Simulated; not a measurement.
All-electron atom: Sm3+ in [Xe] 4f5 (the NIST ground configuration). Calculated with a radial shooting solver on a logarithmic mesh with Libxc functionals: scalar-relativistic Kohn-Sham, PBE, spin-polarised, spherical densities, finite nucleus; open shells are filled with parallel spins first (spin-orbit coupling, left out, can overturn this in heavy ions); Fermi nuclear charge, rms radius 5.0819 fm.

Normalised radial functions P(r) = r R(r), r in bohr:

r,5s up,5s down
0.003742,0.1099,0.1076
0.004951,0.1290,0.1263
0.006499,0.1460,0.1430
0.008599,0.1582,0.1549
0.01138,0.1590,0.1557
0.01505,0.1409,0.1380
0.01976,0.0973,0.0953
0.02614,0.0206,0.0201
0.03459,-0.0836,-0.0819
0.04577,-0.1914,-0.1874
0.06008,-0.2540,-0.2487
0.07949,-0.2151,-0.2107
0.1052,-0.0387,-0.0378
0.1392,0.2165,0.2121
0.1827,0.3710,0.3632
0.2417,0.2415,0.2362
0.3198,-0.1711,-0.1680
0.4197,-0.5210,-0.5106
0.5554,-0.4171,-0.4099
0.7348,0.1815,0.1751
0.9722,0.8125,0.7960
1.276,1.0158,1.0081
1.689,0.7681,0.7780
2.234,0.3725,0.3872
2.956,0.1126,0.1210
3.88,0.0204,0.0228
5.134,0.0017,0.0020

5s up: eigenvalue -71.999 eV, 4 radial nodes at r = 0.0278, 0.110, 0.288, 0.683 bohr, <r> = 1.37 bohr, 90 % of the charge inside 1.96 bohr. 5s down: eigenvalue -69.709 eV, 4 radial nodes at r = 0.0278, 0.110, 0.288, 0.684 bohr, <r> = 1.39 bohr, 90 % of the charge inside 1.99 bohr.

Time and hardware: the run behind this took 0.16 s of wall time on one thread (processor not recorded).
